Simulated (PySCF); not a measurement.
Record of a relaxation.

Compound: C2H8BN.
Atom-mapped SMILES: `[BH2:1][N:2]([CH3:3])[CH3:4]` (hydrogens: H5, H6 on B1; H7, H8, H9 on C3; H10, H11, H12 on C4)

Method: PBE0-D3(BJ)/def2-SVP geometry optimisation, gas phase in PySCF 2.14.0; density fitting, grid level 1; the optimiser is geomeTRIC in internal coordinates, started from a GFN2-xTB structure. The frame can shift and turn from step to step; on so coarse a grid that alone can change the energy by a few meV, and forces under 0.02 eV/Å are noise.

Step 0: E = -4362.8674 eV, largest atomic force 0.981 eV/Å
```
atom  x, y, z in Å  |  force x, y, z in eV/Å
B1     -0.839    1.171    0.667    0.174  -0.223  -0.127
N2     -0.112    0.156    0.086    0.418  -0.588  -0.345
C3      1.328    0.047    0.150   -0.352   0.138   0.058
C4     -0.692   -0.935   -0.663    0.024   0.320   0.212
H5     -2.006    1.174    0.562   -0.975  -0.031  -0.109
H6     -0.277    2.013    1.257    0.498   0.689   0.485
H7      1.623   -0.889    0.636    0.129  -0.244   0.112
H8      1.737    0.880    0.715    0.180   0.286   0.199
H9      1.761    0.055   -0.856    0.161  -0.014  -0.249
H10    -1.772   -0.830   -0.694   -0.398   0.008  -0.030
H11    -0.307   -0.947   -1.688    0.089  -0.051  -0.287
H12    -0.443   -1.896   -0.198    0.051  -0.290   0.081
```

Step 1: E = -4362.9236 eV, largest atomic force 0.106 eV/Å
```
atom  x, y, z in Å  |  force x, y, z in eV/Å
B1     -0.805    1.157    0.395   -0.054   0.073   0.041
N2     -0.072    0.132   -0.191   -0.026   0.037   0.024
C3      1.367    0.045   -0.111    0.095  -0.041  -0.019
C4     -0.675   -0.948   -0.933   -0.002  -0.088  -0.058
H5     -2.012    1.159    0.284    0.036  -0.014  -0.006
H6     -0.223    2.028    1.004   -0.003  -0.032  -0.021
H7      1.682   -0.895    0.380   -0.007   0.026  -0.009
H8      1.768    0.889    0.463   -0.024  -0.007  -0.006
H9      1.822    0.056   -1.118   -0.009   0.004   0.028
H10    -1.765   -0.831   -0.958    0.019   0.014   0.011
H11    -0.300   -0.974   -1.973   -0.015   0.001   0.026
H12    -0.437   -1.927   -0.476   -0.011   0.025  -0.010
```

Step 2: E = -4362.9240 eV, largest atomic force 0.023 eV/Å
```
atom  x, y, z in Å  |  force x, y, z in eV/Å
B1     -0.805    1.158    0.395   -0.021   0.007   0.001
N2     -0.071    0.132   -0.191    0.010   0.003   0.003
C3      1.368    0.044   -0.111    0.022  -0.005  -0.002
C4     -0.675   -0.949   -0.934   -0.005  -0.018  -0.012
H5     -2.010    1.155    0.282    0.003   0.002   0.002
H6     -0.224    2.028    1.003    0.006  -0.009  -0.005
H7      1.685   -0.894    0.380   -0.006   0.003   0.001
H8      1.765    0.890    0.464   -0.001   0.002   0.002
H9      1.825    0.057   -1.117   -0.006   0.003   0.002
H10    -1.765   -0.827   -0.956   -0.001   0.002   0.001
H11    -0.303   -0.975   -1.974    0.000   0.005   0.004
H12    -0.440   -1.927   -0.477    0.000   0.006   0.003
```

**Question.** Summarise the path.

**Answer.** The energy falls by 5.46 kJ/mol from step 0 to step 2; nine tenths of that is first reached at step 1. It falls at every step. The largest force goes from 0.981 to 0.023 eV/Å. Among the bonds B1–H5 changes most (a near tie, within 0.001 Å, with another), from 1.172 to 1.210 Å; the atoms move by 0.029 Å rms after alignment.

What follows is the cost of the whole optimisation. Hardware: an Arm Neoverse V1 with one thread, shared host with 32 logical CPUs at a one-minute load of 11. Cost: 6.5 s wall, 0.43 GiB resident at most.
